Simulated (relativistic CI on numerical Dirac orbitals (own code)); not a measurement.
# Level scheme of Og XCIV

Calculated at this level of theory: Dirac-Coulomb-Breit CI, KLI orbitals optimised for each configuration, a model potential for QED, unscaled Slater integrals (own radial code, finite nucleus).

Configuration list (outside the closed core [Ne]): 3s2 3p6 3d7, 3s2 3p5 3d8, 3s2 3p4 3d9, 3s 3p6 3d8, 3s2 3p6 3d6 4s, 3p6 3d9, 3s 3p5 3d9, 3s2 3p6 3d6 4p, 3s2 3p6 3d6 4d, 3s2 3p4 3d8 4s, 3s2 3p5 3d7 4s, 3s2 3p6 3d5 4s2, 3s2 3p6 3d6 4f, 3s2 3p4 3d8 4p, 3s2 3p6 3d5 4s 4p, 3s2 3p5 3d7 4p, 3s2 3p4 3d8 4d, 3s2 3p6 3d5 4s 4d, 3s2 3p6 3d5 4p2, 3s2 3p5 3d6 4s2, 3s2 3p6 3d6 5s, 3s2 3p5 3d7 4d, 3s 3p5 3d8 4s, 3s2 3p6 3d6 5p, 3s2 3p5 3d7 4f, 3s2 3p6 3d6 5d, 3s2 3p6 3d6 5f, 3s 3p6 3d7 4s, 3s 3p5 3d8 4d, 3s2 3p5 3d7 5s, 3s 3p6 3d7 4p, 3p6 3d8 4s, 3p6 3d8 4p, 3p6 3d7 4s2. Levels of other configurations are missing.

| No. | Configuration | Term | J | E (eV) | % | Next component (%) | Lifetime (s) |
| --- | --- | --- | --- | --- | --- | --- | --- |
| 41 | 3p5 3d8(3P) | 2D° | 3/2 | 1982.72 | 55 | 17 4P° | 7.27e-14 |
| 42 | 3p5 3d8(1G) | 2F° | 5/2 | 1989.22 | 74 | 18 2D° | 7.38e-14 |
| 43 | 3p5 3d8(3P) | 2P° | 1/2 | 1994.68 | 68 | 23 4D° | 7.82e-14 |
| 44 | 3p5 3d8(3F) | 4D° | 3/2 | 2546.30 | 29 | 28 4F° | 8.29e-14 |
| 45 | 3p5 3d8(3F) | 2G° | 7/2 | 2558.32 | 37 | 29 2F° | 8.12e-14 |
| 46 | 3p5 3d8(1D) | 2D° | 5/2 | 2559.94 | 27 | 26 4F° | 8.02e-14 |
| 47 | 3p5 3d8(3F) | 4D° | 1/2 | 2560.52 | 66 | 31 2P° | 7.93e-14 |
| 48 | 3p4(1D) 3d9 | 2F | 7/2 | 2593.87 | 50 | 40 4D | 6.20e-14 |
| 49 | 3p4(3P) 3d9 | 4F | 9/2 | 2596.06 | 67 | 33 2G | 5.71e-14 |
| 50 | 3p5 3d8(1S) | 2P° | 3/2 | 2608.99 | 46 | 18 4D° | 8.13e-14 |
| 51 | 3p4(3P) 3d9 | 2P | 1/2 | 2616.63 | 68 | 19 2S | 4.98e-14 |
| 52 | 3p4(1S) 3d9 | 2D | 5/2 | 2650.92 | 71 | 21 4D | 5.80e-14 |
| 53 | 3p4(3P) 3d9 | 2P | 3/2 | 2664.25 | 47 | 33 2D | 3.34e-14 |
| 54 | 3p4(1S) 3d9 | 2D | 5/2 | 2671.51 | 51 | 26 4P | 2.87e-14 |
| 55 | 3p4(3P) 3d9 | 4P | 3/2 | 3240.52 | 28 | 27 2D | 3.97e-14 |
| 56 | 3p4(3P) 3d9 | 2F | 7/2 | 3252.10 | 38 | 30 2G | 3.97e-14 |
| 57 | 3p4(1D) 3d9 | 2F | 5/2 | 3255.10 | 33 | 27 4D | 3.91e-14 |
| 58 | 3p4(3P) 3d9 | 4P | 1/2 | 3255.51 | 56 | 20 2P | 3.87e-14 |
| 59 | 3p4(1S) 3d9 | 2D | 3/2 | 3294.45 | 72 | 14 4D | 3.81e-14 |
| 60 | 3d6(3F) 4s | 4F | 9/2 | 4480.78 | 43 | 21 6D | 5.62e-12 |
| 61 | 3d6(3F) 4s | 2F | 7/2 | 4488.01 | 32 | 23 2G | 2.22e-12 |
| 62 | 3d6(3P) 4s | 4P | 5/2 | 4499.91 | 34 | 28 2D | 3.83e-12 |
| 63 | 3d6(1D) 4s | 2D | 3/2 | 4504.01 | 34 | 28 2P | 2.55e-12 |
| 64 | 3d6(3P) 4s | 4P | 1/2 | 4542.17 | 41 | 32 2S | 3.07e-12 |
| 65 | 3d6(3F) 4p | 4D° | 7/2 | 4680.76 | 27 | 21 2F° | 9.42e-12 |
| 66 | 3d6(3F) 4p | 2G° | 9/2 | 4682.70 | 26 | 22 4F° | 8.84e-12 |
| 67 | 3d6(3P) 4p | 4P° | 3/2 | 4698.80 | 22 | 22 2P° | 6.71e-12 |
| 68 | 3d6(3P) 4p | 2D° | 5/2 | 4699.88 | 25 | 24 2F° | 8.46e-12 |
| 69 | 3d6(1S) 4p | 2P° | 1/2 | 4740.23 | 45 | 35 4D° | 5.55e-12 |
| 70 | 3d6(5D) 4s | 6D | 9/2 | 5092.10 | 46 | 19 2G | 5.97e-12 |
| 71 | 3d6(5D) 4s | 6D | 7/2 | 5093.40 | 50 | 22 4F | 7.62e-12 |
| 72 | 3d6(5D) 4s | 4D | 7/2 | 5100.21 | 48 | 20 4H | 2.06e-12 |
| 73 | 3d6(3H) 4s | 4H | 13/2 | 5100.82 | 62 | 38 2I | 4.38e-12 |
| 74 | 3d6(5D) 4s | 4D | 5/2 | 5101.77 | 39 | 20 4F | 2.12e-12 |
| 75 | 3d6(3G) 4s | 4G | 11/2 | 5102.48 | 51 | 41 4H | 5.96e-12 |
| 76 | 3d6(3P) 4s | 4P | 3/2 | 5107.32 | 29 | 28 6D | 3.64e-12 |
| 77 | 3d6(3H) 4s | 2H | 11/2 | 5107.73 | 54 | 32 2I | 2.30e-12 |
| 78 | 3d6(3D) 4s | 4D | 1/2 | 5109.58 | 53 | 19 2P | 2.88e-12 |
| 79 | 3d6(3G) 4s | 2G | 9/2 | 5110.13 | 48 | 19 2H | 2.26e-12 |
| 80 | 3d6(3P) 4s | 4P | 5/2 | 5123.56 | 28 | 23 4F | 3.24e-12 |
| 81 | 3d6(3D) 4s | 4D | 7/2 | 5124.86 | 34 | 28 2F | 3.41e-12 |
| 82 | 3d6(3F) 4s | 4F | 3/2 | 5125.19 | 45 | 27 2P | 2.85e-12 |
| 83 | 3d6(1F) 4s | 2F | 5/2 | 5127.83 | 32 | 27 2D | 2.65e-12 |
| 84 | 3p5 3d8(3F) | 4D° | 7/2 | 5131.83 | 44 | 26 2F° | 2.27e-15 |
| 85 | 3d6(1S) 4s | 2S | 1/2 | 5141.57 | 46 | 34 4P | 3.00e-12 |
| 86 | 3p5 3d8(3F) | 2G° | 9/2 | 5146.03 | 43 | 24 4G° | 2.14e-15 |
| 87 | 3d6(1G) 4s | 2G | 9/2 | 5151.04 | 57 | 26 4F | 3.31e-12 |
| 88 | 3d6(1G) 4s | 2G | 7/2 | 5153.08 | 44 | 30 4F | 3.68e-12 |
| 89 | 3p5 3d8(1D) | 2P° | 3/2 | 5153.75 | 30 | 29 2D° | 2.24e-15 |
| 90 | 3d6(3P) 4s | 4P | 3/2 | 5156.36 | 62 | 18 4D | 5.05e-12 |
| 91 | 3d6(3F) 4s | 4F | 5/2 | 5156.77 | 29 | 25 2F | 3.82e-12 |
| 92 | 3d6(3F) 4s | 2F | 7/2 | 5156.84 | 55 | 22 4F | 2.48e-12 |
| 93 | 3d6(3F) 4s | 2F | 5/2 | 5159.79 | 46 | 26 2D | 2.50e-12 |
| 94 | 3p5 3d8(1D) | 2F° | 5/2 | 5161.58 | 39 | 31 2D° | 2.17e-15 |
| 95 | 3d6(3P) 4s | 2P | 1/2 | 5161.60 | 55 | 23 4P | 2.21e-12 |
| 96 | 3d6(1D) 4s | 2D | 3/2 | 5162.35 | 43 | 32 2P | 2.14e-12 |
| 97 | 3p5 3d8(1S) | 2P° | 1/2 | 5201.15 | 68 | 23 4D° | 2.20e-15 |
| 98 | 3s2 3p6 3d6 4p | 2G° | 7/2 | 5291.11 | 17 | 15 6D° | 1.81e-13 |
| 99 | 3d6(5D) 4p | 6D° | 5/2 | 5293.46 | 21 | 16 4P° | 7.22e-14 |
| 100 | 3d6(5D) 4p | 4F° | 9/2 | 5293.61 | 25 | 17 2H° | 8.59e-14 |
| 101 | 3d6(3H) 4p | 2I° | 13/2 | 5300.20 | 38 | 28 2K° | 1.14e-11 |
| 102 | 3d6(5D) 4p | 4D° | 7/2 | 5300.91 | 19 | 18 4G° | 1.02e-14 |
| 103 | 3d6(3G) 4p | 2H° | 11/2 | 5301.15 | 26 | 26 4H° | 9.69e-14 |
| 104 | 3d6(3P) 4p | 4D° | 3/2 | 5306.34 | 29 | 25 4F° | 4.99e-14 |
| 105 | 3d6(3P) 4p | 4P° | 1/2 | 5306.84 | 28 | 27 4D° | 2.60e-14 |
| 106 | 3d6(3G) 4p | 4F° | 9/2 | 5307.99 | 36 | 23 2G° | 9.12e-15 |
| 107 | 3d6(3H) 4p | 2H° | 11/2 | 5308.96 | 43 | 31 4G° | 8.43e-15 |
| 108 | 3d6(3F) 4p | 4G° | 5/2 | 5321.15 | 33 | 25 2F° | 9.36e-14 |
| 109 | 3d6(1F) 4p | 2G° | 7/2 | 5323.93 | 27 | 25 2F° | 3.48e-14 |
| 110 | 3d6(3F) 4p | 2D° | 3/2 | 5326.75 | 28 | 20 4F° | 9.30e-15 |

Energies count from the lowest computed level; ° marks odd parity; lifetimes are radiative, by E1, M1, E2, M2 decay to levels of this space only. Percentages are summed over parent terms; the parents shown are those of the largest component, closed shells are left out there.

The mean weight of the leading LS term, summed over parents, in these 70 levels is 42 %, and that of the leading jj configuration (from the same eigenvectors) 100 %, so jj coupling describes them better and the LS labels are nominal.

At this charge energies of transitions that change n are usually good to better than 1 %, and those within a shell (Δn = 0) to a few per cent.

LS names give the leading component of a level, which can be under half, so a name can repeat, a term be missing and a line seem to break the LS rules.

Time and hardware: the calculation behind this took 12 s of wall time on one thread (processor not recorded).
